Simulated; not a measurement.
Cost and result for the atomization energy of C$_{6}$H$_{10}$Cl$_{2}$Ge (`C=C[CH2][Ge]([Cl])([Cl])[CH2]C=C`) (19 atoms, 18 bonds).

Cartesian coordinates in Å:
```
C 0.819 0.067 -3.072
C 0.310 0.592 -1.964
C 1.103 1.018 -0.781
Ge 1.113 -0.388 0.580
Cl 2.431 -1.958 -0.092
Cl 1.971 0.421 2.386
C -0.614 -1.189 1.038
C -1.631 -0.131 1.275
C -1.976 0.338 2.468
H 0.181 -0.245 -3.891
H 1.888 -0.070 -3.197
H -0.769 0.702 -1.884
H 0.692 1.909 -0.303
H 2.149 1.207 -1.030
H -0.882 -1.845 0.206
H -0.440 -1.802 1.923
H -2.096 0.297 0.389
H -2.710 1.128 2.570
H -1.537 -0.052 3.381
```

The species carries charge 0 and has multiplicity 1. Correlated methods include outer-core shells of Ge, which these sets cover unevenly. Scalar relativity is left out up to krypton. The structure was optimised at the PBE0-D4/def2-TZVP level. It is one conformer, not always the lowest. Program: an electronic-structure code. All runs use 4 threads of an AMD EPYC 7R13 on a shared host and a share of an NVIDIA H100 80 GB. Times are those of one run each, without the atoms' runs, and a repeat can differ threefold. Electronic energies, without spin–orbit coupling; frozen cores. CCSD(T)/CBS adds CCSD(T) − MP2 in def2-TZVPP to the MP2 limit, and its time is that of the two runs behind it. T1 = 0.010. With those shells the extrapolation isn't a true limit.

CCSD(T)/CBS is a level of theory with its own doubt, some kJ/mol a heavy atom from the limit and from the frozen cores, so smaller differences don't rank the functionals.

```csv
level,functions,wall time,atomization (kcal/mol),difference from CCSD(T)/CBS,per bond
LDA (SPW92)/def2-TZVPP,458,2.6 s,2067.8,255.5,14.2
revPBE-D4/def2-TZVPP,458,2.6 s,1811.8,-0.5,0.0
BLYP-D4/def2-TZVPP,458,2.7 s,1801.9,-10.4,-0.6
PBE-D4/def2-TZVPP (with forces),458,3 s,1854.6,42.3,2.4
CCSD(T)/def2-SVP,202,3.5 s,1729.7,-82.6,-4.6
r2SCAN-D4/def2-TZVPP (with forces),458,3.6 s,1821.2,8.9,0.5
r2SCANh-D4/def2-TZVPP,458,3.8 s,1812.1,-0.2,0.0
B97M-V/def2-TZVPP,458,4.1 s,1821.5,9.2,0.5
ωB97X-V/def2-TZVPP,458,4.7 s,1814.3,2.0,0.1
PBE-QIDH/def2-TZVPP,458,5 s,1815.1,2.8,0.2
MP2/def2-QZVPP,871,8 s,1828.8,16.5,0.9
CCSD(T)/def2-TZVPP,458,41 s,1772.6,-39.7,-2.2
CCSD(T)/CBS(def2),–,49 s,1812.3,0.0,0.0
```

From PBE to PBE0 (25 % exact exchange), in def2-TZVPP and without D4, the atomization energy moves by −23.9 kcal/mol: exact exchange takes away binding that semilocal exchange gives to molecules. In def2-TZVPP, CCSD(T) changes the Hartree–Fock value by +421.5 kcal/mol (the triples alone add +29.3 kcal/mol) and MP2 changes it by +454.8 kcal/mol; breaking electron pairs costs correlation energy, which Hartree–Fock lacks. Leaving LDA and LC-ωPBE aside and taking each functional with its dispersion term where it has one, the values, not all of them listed here, spread over 90.0 kcal/mol, from BHLYP-D4 to PBE-D4. LDA lies +227.2 kcal/mol from PBE without D4, its usual overbinding.

For some Ge, Se and Sn compounds the MP2-based and the directly extrapolated limit differ by 10 to 25 kJ/mol.
